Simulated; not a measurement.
Values are calculated unless marked as measured or tabulated.
Ionisation of neutral americium, [Rn] 5f7 7s2, to [Rn] 5f7 7s1 as the strength of local exchange is varied. Code: a radial shooting solver on a logarithmic mesh with Libxc functionals. Model: scalar-relativistic Kohn-Sham, Slater X-alpha exchange (alpha = 2/3 is LDA exchange), no correlation, spin-polarised, spherical densities, point nucleus; open shells are filled with parallel spins first (spin-orbit coupling, left out, can overturn this in heavy ions).

| alpha | E(Am) (hartree) | exchange (hartree) | IE (eV) | -e of the level emptied (eV) | <r> of it (bohr) |
|---|---|---|---|---|---|
| 0.634 | -30342.0840 | -452.0869 | 4.848 | 2.749 (7s) | 4.388 |
| 0.646 | -30350.7161 | -460.7835 | 4.894 | 2.797 (7s) | 4.374 |
| 0.667 | -30365.8286 | -476.0147 | 4.976 | 2.882 (7s) | 4.350 |
| 0.734 | -30414.0982 | -524.7135 | 5.248 | 3.166 (7s) | 4.272 |
| 0.757 | -30430.6872 | -541.4675 | 5.344 | 3.267 (7s) | 4.245 |
| 0.882 | -30521.0115 | -632.8470 | 5.892 | 3.845 (7s) | 4.102 |
| 0.982 | -30593.4735 | -706.3457 | 6.359 | 4.342 (7s) | 3.993 |

NIST Atomic Spectra Database: 5.974 eV (measured). The Delta-SCF value meets it near alpha = 0.90. Open shells are spherical and high-spin; term and fine-structure splittings are not resolved. Spin-orbit splitting is averaged out at the scalar-relativistic level.

Time and hardware: 14 timed runs behind this needed 0.35 to 0.37 s of wall time each (median 0.36 s), on one thread (processor not recorded).
